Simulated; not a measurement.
Species: Cm3+. Configuration: [Rn] 5f7 (the NIST ground configuration). All-electron calculation, scalar-relativistic Kohn-Sham, PBE, spin-polarised, spherical densities, finite nucleus; open shells are filled with parallel spins first (spin-orbit coupling, left out, can overturn this in heavy ions); Fermi nuclear charge, rms radius 5.8153 fm. Program: a radial shooting solver on a logarithmic mesh with Libxc functionals.

Unscreened Slater integrals over Kohn-Sham orbitals (cm^-1). They are taken over the spin-up orbitals.

| integral | value |
|---|---|
| F0(5f,5f) | 168220 |
| F2(5f,5f) | 83631 |
| F4(5f,5f) | 54532 |
| F6(5f,5f) | 39997 |
| F0(5f,6p) | 135390 |
| F2(5f,6p) | 60650 |
| G2(5f,6p) | 40187 |
| G4(5f,6p) | 29729 |
| F0(5f,6s) | 155110 |
| G3(5f,6s) | 49348 |
| F0(5f,5d) | 196480 |
| F2(5f,5d) | 93356 |
| F4(5f,5d) | 60179 |
| G1(5f,5d) | 110980 |
| G3(5f,5d) | 68608 |
| G5(5f,5d) | 48977 |
| F0(6p,6p) | 120480 |
| F2(6p,6p) | 66109 |
| F0(6p,6s) | 131390 |
| G1(6p,6s) | 81575 |
| F0(6p,5d) | 146840 |
| F2(6p,5d) | 48976 |
| G1(6p,5d) | 14146 |
| G3(6p,5d) | 13598 |
| F0(6s,6s) | 147630 |
| F0(6s,5d) | 173620 |
| G2(6s,5d) | 29969 |
| F0(5d,5d) | 244670 |
| F2(5d,5d) | 129630 |
| F4(5d,5d) | 88425 |

Derived for the open shells (J is the average intra-shell exchange parameter used in DFT+U). 5f: F4/F2 = 0.652, F6/F2 = 0.478, J = (286 F2 + 195 F4 + 250 F6)/6435 = 6923 cm^-1.

Timing: the calculation behind this took 0.36 s of wall time on one thread (processor not recorded).
